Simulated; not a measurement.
Question: Valence configurations of Pa II (all share [Rn]). All-electron calculation, Dirac Kohn-Sham, PBEsol, spin-unpolarised, spherical densities, point nucleus; open shells fill j = l - 1/2 first. Program: a radial shooting solver on a logarithmic mesh with Libxc functionals. Order these by energy: 5f2 6d1 7s0.5 7p0.5; 5f3 7s1; 5f1 7s2 7p1; 5f1 6d1 7s2; 5f1 6d2 7s0.5 7p0.5; 6d2 7s2; 5f2 7s2; 5f2 6d2; 5f2.5 7s1.5; 5f1 6d1 7s1.5 7p0.5.

Answer: From the lowest, in eV above it: 5f2 7s2 0.000; 5f2.5 7s1.5 0.401; 5f3 7s1 1.460; 5f1 6d1 7s2 1.700; 5f2 6d2 2.030; 5f2 6d1 7s0.5 7p0.5 2.497; 5f1 6d1 7s1.5 7p0.5 3.476; 5f1 6d2 7s0.5 7p0.5 3.803; 5f1 7s2 7p1 5.335; 6d2 7s2 5.556. NIST lists [Rn] 5f2 7s2 as the ground configuration; this level of theory agrees among the configurations tried. The energies are those of spherical spin-averaged densities, not of single terms.

Run times: 10 timed runs behind this took 0.23 to 0.29 s of wall time each (median 0.26 s), on one thread (processor not recorded).
